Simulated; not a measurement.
Calculated with an electronic-structure code (gas phase, PBE0-D4/def2-TZVP geometries, no zero-point term in ΔE). CBS: MP2 limit from def2 TZ/QZ plus the TZ coupled-cluster correction, frozen cores. Functionals use def2-TZVPP. def2 core potentials past Kr. For Ga, In outer-core shells are correlated without core-valence functions, which leaves a few kJ/mol of doubt a bond. Scalar relativity is left out up to krypton. One conformer a species, not always the lowest.

Consider the substitution at a C–O bond: `C[O][Ga]([SH])[O]C` + `[SH][In]([Cl])[Cl]` → `C[S][In]([Cl])[Cl]` + `C[O][Ga]([OH])[SH]`.

```tsv
level	ΔE (kJ/mol)
B2PLYP	-42.0
SCS-MP2/def2-QZVPP	-47.2
```

Problem. What does CCSD(T)/CBS give? (Estimate.)

Solution. The calculation gave: -47.6 kJ/mol. The listed levels differ from it by 5.6, 0.4 kJ/mol.

Largest T1 diagnostic among the species: 0.014.

In def2-TZVPP, CCSD(T) changes the Hartree–Fock value by −10.6 kJ/mol (the triples alone add −1.9 kJ/mol) and MP2 changes it by −18.2 kJ/mol.

CCSD(T)/CBS has its own doubt, a few kJ/mol and more with outer-core shells, so smaller differences from it don't rank the levels.

Wall-clock times of runs on species here: PBE0-D4/def2-TZVP vibrational analysis (2 runs), 1.9 to 2.8 min each. They ran on 2 to 4 threads of Arm Neoverse V2 (where recorded). Some shared hosts; development build.
